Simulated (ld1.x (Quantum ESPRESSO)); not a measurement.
## Scattering properties, PAW potential for plutonium (Pu)

```json
{"Element": "Pu", "Generator": "ld1.x (Quantum ESPRESSO) 7.5", "Type": "PAW", "Functional": "PW91", "Relativity": "scalar-relativistic", "Frozen core": "[Xe] 4f14", "Valence charge": "26", "Reference configuration": "5d10 5f6 6s2 6p6 6d0 7s2 7p0", "Partial waves": "6s (bound): rcut 1.80, rcutus 1.95 bohr; 7s (bound): rcut 1.80, rcutus 1.95 bohr; 6p (bound): rcut 2.70, rcutus 3.30 bohr; 7p (bound, empty): rcut 2.70, rcutus 3.30 bohr; 5d (bound): rcut 1.25, rcutus 1.40 bohr; 6d (bound, empty): rcut 1.25, rcutus 1.40 bohr; 5f (bound): rcut 0.90, rcutus 1.20 bohr; 5f channel at 3.85 Ry: rcut 0.90, rcutus 1.20 bohr", "Local potential": "all-electron potential smoothed inside 1.95 bohr (lloc = -1)", "Core correction": "Bessel-smoothed model core, default radius (core density twice the valence density)", "Augmentation charge": "PSQ, inside the norm-conserving radii"}
```

The phase is arctan(r·u′/u) with u = r·R(r), unwrapped; energies in Ry, scanned from -10 to 5 Ry. A pole is an energy at which the radial function vanishes at the test radius. The pseudo phase is shifted by a multiple of π to meet the all-electron one at the reference energy, and phase errors are pseudo minus all-electron; the curves can meet again beyond the range given. Levels narrower than the energy grid can be missing from the lists of poles.

Task: For each channel, where are the poles, and over which energies does the pseudopotential scatter like the atom?

Result:

| channel | radius (bohr) | reference energy (Ry) | poles, all-electron | poles, pseudo | unbroken range about the reference energy with phases within 0.05 rad | phase error 1 Ry above the reference energy (rad) |
| --- | --- | --- | --- | --- | --- | --- |
| s | 3.58 | -0.29 | -3.60, 1.05 | -3.60, 1.04, 3.54 | below 2.5 | -0.001 |
| p | 3.58 | -0.07 | -1.58, 2.31 | -1.45, 1.43 | -1.2 to 0.2 | -0.201 |
| d | 3.58 | -0.10 | 0.44, 4.31 | 0.44, 4.32 | the whole range | +0.000 |
| f | 3.58 | -0.15 | -0.10, 2.71 | -0.10, 2.71 | the whole range | +0.000 |

The ghost test of this file was not conclusive. Its overlap operator is not positive definite in a basis up to 400 Ry (lowest eigenvalue p -0.38), so the file is unfit for use: the generalised eigenproblem breaks down once the basis is large enough, and its test numbers describe a broken file.

Phases in the s channel:

```
E (Ry)  all-electron   pseudo
-10.00         1.480    1.480
 -9.76         1.478    1.478
 -9.52         1.477    1.477
 -9.28         1.476    1.476
 -9.04         1.474    1.474
 -8.80         1.473    1.473
 -8.56         1.472    1.472
 -8.32         1.470    1.470
 -8.08         1.468    1.468
 -7.84         1.467    1.467
 -7.60         1.465    1.465
 -7.36         1.463    1.463
 -7.12         1.461    1.461
 -6.88         1.459    1.459
 -6.64         1.456    1.456
 -6.40         1.454    1.454
 -6.16         1.452    1.452
 -5.92         1.449    1.449
 -5.68         1.446    1.446
 -5.44         1.443    1.443
 -5.20         1.439    1.439
 -4.96         1.435    1.435
 -4.72         1.431    1.431
 -4.48         1.426    1.426
 -4.24         1.421    1.421
 -4.00         1.413    1.413
 -3.76         1.398    1.398
 -3.52        -1.711   -1.711
 -3.28        -1.736   -1.736
 -3.04        -1.747   -1.747
 -2.80        -1.758   -1.758
 -2.56        -1.770   -1.770
 -2.32        -1.784   -1.784
 -2.08        -1.802   -1.802
 -1.84        -1.823   -1.823
 -1.60        -1.852   -1.852
 -1.36        -1.893   -1.893
 -1.12        -1.953   -1.953
 -0.88        -2.055   -2.055
 -0.64        -2.260   -2.260
 -0.40        -2.783   -2.783
 -0.16        -3.751   -3.751
  0.08        -4.282   -4.282
  0.32        -4.491   -4.492
  0.56        -4.598   -4.598
  0.80        -4.664   -4.665
  1.04        -4.711   -4.713
  1.28        -4.750   -4.752
  1.52        -4.784   -4.787
  1.76        -4.818   -4.823
  2.00        -4.855   -4.865
  2.24        -4.899   -4.919
  2.48        -4.959   -5.005
  2.72        -5.050   -5.192
  2.96        -5.215   -5.956
  3.20        -5.598   -7.413
  3.44        -6.476   -7.774
  3.68        -7.182   -7.968
  3.92        -7.460   -8.270
  4.16        -7.590   -9.435
  4.40        -7.664  -10.460
  4.64        -7.712  -10.698
  4.88        -7.747  -10.796
```

The calculation behind this took 2.6 s of wall time on one thread (processor not recorded).
